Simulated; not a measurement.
`B[CH2][SnH2][Cl]` + `[NH2][AlH][Cl]` → `B[NH][AlH][Cl]` + `[CH3][SnH2][Cl]`  (ligand exchange at a B–C bond)

Calculated with an electronic-structure code (gas phase, PBE0-D4/def2-TZVP geometries, no zero-point term in ΔE). CCSD(T)/CBS adds triple-zeta CCSD(T) − MP2 to the extrapolated MP2 energy (def2 sets, frozen cores). DFT in def2-TZVPP. B3LYP here is the variant with VWN-RPA as its local correlation; programs differ in this. def2 core potentials past Kr. For Sn outer-core shells are correlated without core-valence functions, which leaves a few kJ/mol of doubt a bond. One conformer a species, not always the lowest. Close contacts that the SMILES don't draw, and that count in the energies: H···Al 1.99 Å in `B[NH][AlH][Cl]`.

Question: Is it downhill or uphill in electronic energy at CCSD(T)/CBS, and by how much? (An estimate is asked.)

Answer: The calculation gave: Downhill: ΔE = -91.5 kJ/mol.

Question: What do these levels give: r2SCAN-D4, PBE0-D4, B3LYP-D4, ωB97M-V, PBE, r2SCAN, PBE0, CCSD/def2-TZVPP, CCSD(T)/def2-TZVPP, HF/def2-QZVPP, MP2/CBS(def2), CCSD/CBS(def2)? (Best estimate.)

Answer: Computed: r2SCAN-D4 -96.8, PBE0-D4 -95.6, B3LYP-D4 -90.8, ωB97M-V -94.7, PBE -96.1, r2SCAN -97.0, PBE0 -96.2, CCSD/def2-TZVPP -91.7, CCSD(T)/def2-TZVPP -93.2, HF/def2-QZVPP -86.2, MP2/CBS(def2) -89.3, CCSD/CBS(def2) -90.0 kJ/mol.

Largest T1 diagnostic among the species: 0.012.

In def2-TZVPP, CCSD(T) changes the Hartree–Fock value by −7.2 kJ/mol (the triples alone add −1.5 kJ/mol) and MP2 changes it by −5.0 kJ/mol.

Wall times of runs on species here (6 to 10 atoms): PBE0-D4/def2-TZVPP single point (4 runs), 1.1 to 3.1 s each on 2 to 4 threads; B97M-V/def2-TZVPP single point (3 runs), 5 to 5.5 s each on 2 threads; MP2/def2-QZVPP single point (4 runs), 4.4 to 20 s each on 2 to 4 threads; PBE0-D4/def2-TZVP vibrational analysis (3 runs), 23 to 74 s each on 2 threads. They ran on Arm Neoverse V1 or Intel Xeon 6975P-C (where recorded). Some hosts were shared, and the program was a development build.
